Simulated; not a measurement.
A geometry relaxed with B3LYP-D3(BJ)/def2-TZVPD, charge -1, multiplicity 3:

```xyz
6

C     -0.4789     0.0522    -0.0229
B      1.0415     0.5224    -0.1198
F      2.0875    -0.3769     0.1434
H     -0.7296    -0.7733    -0.7198
H     -0.7702    -0.3060     0.9850
H     -1.1502     0.8817    -0.2659
```

Write the SMILES and the bond lengths and angles.

`C[B-]F`
Bonds (Å): C1–B2 1.594, C1–H4 1.109, C1–H5 1.109, C1–H6 1.094, B2–F3 1.404. Bond angles (°): B2–C1–H4 113.4, B2–C1–H5 113.7, B2–C1–H6 110.4, H4–C1–H5 105.7, H4–C1–H6 106.6, H5–C1–H6 106.6, C1–B2–F3 120.7.
